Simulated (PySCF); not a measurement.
Here is a job for PySCF.
```python
from pyscf import gto, scf, dft

mol = gto.M(
    atom='''
O    -0.000000   -0.000000   -1.298509
Se    0.000000    0.000000    0.305532
''',
    basis='3-21g',
    charge=0,
    spin=2,
    verbose=4,
)

mf = dft.UKS(mol)
mf.xc = 'camb3lyp'
mf.kernel()
```

What does this run give for the dipole moment, number of basis functions, nuclear repulsion energy?


```yaml
dipole_moment: 1.80 D
number_of_basis_functions: 31
nuclear_repulsion_energy: 89.7335 Eh
```

The dipole moment belongs to the state on which the SCF converged, which isn't shown to be the lowest.
